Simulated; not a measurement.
Consider the isomerisation: `C1C[SiH2][SiH2]O1` → `C=CO[SiH2][SiH3]`.

Gas-phase electronic energies from the program, PBE0-D4/def2-TZVP geometries. CBS: MP2 limit from def2 TZ/QZ plus the TZ coupled-cluster correction, frozen cores. DFT in def2-TZVPP. One conformer a species, not always the lowest.

```
      level  ΔE (kcal/mol)
LDA (SPW92)           25.1
 r2SCANh-D4           20.8
     revPBE           16.4
      BHLYP           17.1
```

**Question.** What does CCSD(T)/CBS give? (Estimate.)

**Answer.** Computed: +20.0 kcal/mol. The listed levels differ from it by 5.1, 0.8, -3.6, -2.9 kcal/mol.

Largest T1 diagnostic among the species: 0.013.

In def2-TZVPP, CCSD(T) changes the Hartree–Fock value by +6.0 kcal/mol (the triples alone add +0.2 kcal/mol) and MP2 changes it by +8.6 kcal/mol. From PBE to PBE0 (25 % exact exchange), in def2-TZVPP and without D4, ΔE moves by +2.6 kcal/mol.

CCSD(T)/CBS has its own doubt, a few kJ/mol and more with outer-core shells, so smaller differences from it don't rank the levels.

Wall-clock times of runs on species here (13 atoms): PBE0-D4/def2-TZVPP single point (2 runs), 3.9 s each; CCSD(T)/def2-TZVPP single point (2 runs), 3.6 to 4 min each. They ran on 4 threads of Arm Neoverse V1. The hosts were shared, so the times are rough. The program was a development build.
